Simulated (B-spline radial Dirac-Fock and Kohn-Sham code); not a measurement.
Anomalous scattering factors of No, 6.903 keV to 69.18 keV

Calculated with a B-spline atomic structure program, using the dispersion relation over Dirac-Hartree-Slater subshell photoionisation cross sections, with the Kissel-Pratt high-energy constant (isolated atom, no bound-bound lines or fine structure). The forward scattering factor is f₀ + f′ + i f″.

Edges near this range: L1 29276.5 eV, L2 28426.0 eV, L3 21881.2 eV, M1 7650.2 eV, M2 7241.5 eV, M3 5689.0 eV, M4 5036.8 eV.

| hν (eV) | λ (Å) | f′ (e) | f″ (e) |
| --- | --- | --- | --- |
| 6903 | 1.796 | -9.977 | 22.721 |
| 6930.3 | 1.789 | -9.921 | 22.581 |
| 8047.8 | 1.541 | -7.104 | 19.887 |
| 8958 | 1.384 | -5.564 | 16.990 |
| 9251.7 | 1.340 | -5.273 | 16.198 |
| 12000 | 1.033 | -4.347 | 10.958 |
| 14030 | 0.8837 | -4.533 | 8.634 |
| 15000 | 0.8266 | -4.731 | 7.792 |
| 17479.3 | 0.7093 | -5.496 | 6.151 |
| 20070 | 0.6178 | ? | ? |
| 21710 | 0.5711 | -11.028 | 4.382 |
| 21780 | 0.5693 | -11.951 | 4.360 |
| 22162.9 | 0.5594 | -9.963 | 9.715 |
| 24209.8 | 0.5121 | -6.289 | 8.399 |
| 26800 | 0.4626 | -5.981 | 7.073 |
| 30000 | 0.4133 | -5.452 | 9.803 |
| 32030 | 0.3871 | -3.820 | 8.893 |
| 40000 | 0.3100 | -1.976 | 6.342 |
| 46910 | 0.2643 | -1.586 | 4.948 |
| 52330 | 0.2369 | -1.498 | 4.162 |
| 54510 | 0.2275 | -1.489 | 3.900 |
| 69180 | 0.1792 | -1.594 | 2.658 |

Q: What are f′ and f″ at 20070 eV?

A: f′ = -7.016 and f″ = 4.957 electrons. By the optical theorem f″ corresponds to a photoabsorption cross section 2 rₑ λ f″ = 17300 b.
